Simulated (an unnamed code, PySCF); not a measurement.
C$_{5}$H$_{5}$N, triplet, geometry from GFN2-xTB (a higher spin typed on purpose: for a closed-shell molecule this is an excited state). Base run: BHANDHLYP/cc-pVDZ (PySCF).

Input for PySCF:
```python
from pyscf import gto, scf, dft

mol = gto.Mole()
mol.atom = '''
    C    -0.45013487    1.29434364    0.01997493
    C    -1.34937161    0.21931647   -0.16291149
    C    -0.87439970   -1.06105354   -0.17218574
    N     0.45309025   -1.27427717   -0.08256961
    C     1.34202258   -0.29564834    0.17783372
    C     0.92185336    1.00364688    0.19576247
    H    -0.81614899    2.29995551    0.13865777
    H    -2.41012935    0.37892522   -0.28096722
    H    -1.50864941   -1.92211236   -0.30191390
    H     2.37198155   -0.58199991    0.31091895
    H     1.65149590    1.78154108    0.36044841
'''
mol.basis = 'cc-pvdz'
mol.spin = 2
mol.verbose = 4
mol.build()

mf = dft.UKS(mol)
mf.xc = 'bhandhlyp'
mf.kernel()
```

The same geometry, method and basis name were run in the unnamed code and PySCF, at each program's defaults and at the settings that a row names. The base is PySCF at its defaults. Differences at the defaults can come from grids, fitting, cores and function types together.

| code and settings | ΔE vs base (µEh) | basis functions | E (Eh) | SCF cycles | dipole (D) |
|---|---|---|---|---|---|
| PySCF, defaults (exact integrals, its default grid, spherical functions) | 0.0 | 109 | -248.00334 | 18 | 0.66 |
| unnamed code, defaults (factorised integrals, its default grid, spherical functions) | 2.1 | 109 | -248.00333 | - | - |
| PySCF, density fitting with def2-universal-jkfit | 12.6 | 109 | -248.00332 | 18 | 0.66 |
| PySCF, fine grid | 0.7 | 109 | -248.00334 | 18 | 0.66 |
| unnamed code, high accuracy | 0.9 | 109 | -248.00334 | - | - |

Open shells are given as the SCF converged; they aren't shown to be the lowest states, and a large step between rows can be another state.
